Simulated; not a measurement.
The berkelium ion Bk10+, 87 electrons, occupied as [Hg] 5f5 6p2. Method: scalar-relativistic Kohn-Sham, revPBE, spin-polarised, spherical densities, finite nucleus; open shells are filled with parallel spins first (spin-orbit coupling, left out, can overturn this in heavy ions); Fermi nuclear charge, rms radius 5.82 fm (estimated from 0.836 A^(1/3) + 0.57 fm); computed with a radial shooting solver on a logarithmic mesh with Libxc functionals.

X-ray form factor f0, the Fourier transform of the density (f0(0) = 87):

sin(theta)/lambda (1/angstrom)  f0 (electrons)
0.05                                    86.489
0.1                                     85.003
0.15                                    82.674
0.2                                     79.693
0.25                                    76.277
0.3                                     72.637
0.4                                     65.356
0.5                                     58.747
0.6                                     53.089
0.8                                     44.278
1                                       37.782
1.25                                    31.552
1.5                                     26.533
2                                       19.183

Timing: the run behind this took 0.41 s (wall time) on one thread (processor not recorded).
